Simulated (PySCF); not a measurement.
CH8Ge2, SMILES [GeH3][CH2][GeH3]. Heavy atoms are numbered as in [GeH3:1][CH2:2][GeH3:3]. Hydrogens are named by the atom that carries them.

Coordinates come from a PBE0-D3(BJ)/def2-SVP optimisation.

The numbers are results of r2SCAN/def2-TZVP (PySCF), not measurements.

ESP charges are fitted to the potential on shells at 1.4 to 2.0 van der Waals radii. Atomic charges (e), one atom of each kind:

```csv
atom,IAO,ESP fit,Löwdin,meta-Löwdin,Mulliken
Ge1 (GeH3),0.47,0.18,0.35,0.34,0.10
C2 (CH2),-0.75,-0.29,-0.63,-0.60,-0.46
H on Ge1,-0.08,-0.06,-0.06,-0.06,-0.01
H on C2,0.16,0.12,0.14,0.13,0.15
```
